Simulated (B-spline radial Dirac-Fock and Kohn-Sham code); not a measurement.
# X-ray scattering factor of Rf⁶³⁺

System: the Rf⁶³⁺ ion in the configuration 1s2 2s2 2p6 3s2 3p6 3d10 4s2 4p6 4d5 (predicted ground configuration).

The computed values come from a B-spline atomic structure program: configuration-average Dirac-Fock orbitals. f₀ is the Fourier transform of the spherical electron density, S the Waller-Hartree incoherent function, and s = sin θ/λ. The electron scattering factor follows from the Mott-Bethe formula f_e = 0.023934 Å⁻¹·(Z − f₀)/s².

```
s (Å⁻¹)      f₀       S  f_e (Å)
      0  41.000   0.000        –
   0.05  40.976   0.021  603.366
    0.1  40.904   0.085  151.014
   0.15  40.785   0.191   67.244
    0.2  40.619   0.337   37.924
   0.25  40.407   0.523   24.352
    0.3  40.151   0.746   16.980
   0.35  39.852   1.005   12.533
    0.4  39.511   1.298    9.647
   0.45  39.131   1.621    7.667
    0.5  38.713   1.972    6.250
    0.6  37.775   2.749    4.403
    0.7  36.716   3.604    3.286
    0.8  35.558   4.516    2.560
    0.9  34.323   5.462    2.059
      1  33.035   6.426    1.698
    1.1  31.713   7.392    1.430
    1.2  30.380   8.349    1.224
    1.4  27.752  10.204    0.931
    1.6  25.272  11.957    0.736
    1.8  23.022  13.601    0.598
      2  21.042  15.140    0.496
    2.5  17.242  18.544    0.332
      3  14.653  21.320    0.238
    3.5  12.677  23.553    0.178
      4  10.968  25.405    0.139
      5   8.145  28.435    0.092
      6   6.308  30.834    0.065
```

f₀ starts at the number of electrons, 41, and has fallen to half at s ≈ 2.07 Å⁻¹. The sum of ⟨r²⟩ over the electrons is 1.303 bohr². For an ion f_e diverges as s goes to zero, because of the net charge.
